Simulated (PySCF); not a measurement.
C₆ coefficients of unlike pairs at revPBE

Calculated with PySCF 2.14 from the dipole response of each species, C₆(A,B) = (3/π) ∫ α_A(iu) α_B(iu) du, in atomic units, from isotropic polarisabilities. For ions this is the dispersion term alone; charge-induced terms of lower order in 1/R come first.

```json
{"species": "Fr", "configuration": "[Rn] 7s1 (2S)", "basis": "aug-cc-pVTZ-X2C (10s9p7d4f)", "relativity": "spin-free X2C", "α (bohr³)": "403.5", "C₆ (like pair)": "7245"}
{"species": "Al", "configuration": "[Ne] 3s2 3p1 (2P)", "basis": "aug-cc-pCVTZ-DK (8s7p5d3f)", "relativity": "spin-free X2C", "α (bohr³)": "65.66", "C₆ (like pair)": "587.9"}
{"species": "V³⁺", "configuration": "[Ar] 3d2 (3F)", "basis": "def2-QZVPPD (11s6p5d3f2g)", "relativity": "none", "α (bohr³)": "2.254", "C₆ (like pair)": "5.713"}
{"species": "N⁺", "configuration": "[He] 2s2 2p2 (3P)", "basis": "dyall-av3z (15s9p3d2f)", "relativity": "spin-free X2C", "α (bohr³)": "3.913", "C₆ (like pair)": "8.486"}
```

Estimate C₆ for N⁺ with Al.

The integral gives 57.68. The combination rule 2 C_A C_B / (C_A α_B/α_A + C_B α_A/α_B) gives 56.24 and the geometric mean 70.63.

No spin-orbit coupling is included.

The other pairs:

| pair | C₆ |
| --- | --- |
| N⁺, Fr | 152.9 |
| N⁺, V³⁺ | 6.602 |
| V³⁺, Fr | 97.96 |
| Al, Fr | 1838 |
| V³⁺, Al | 37.72 |
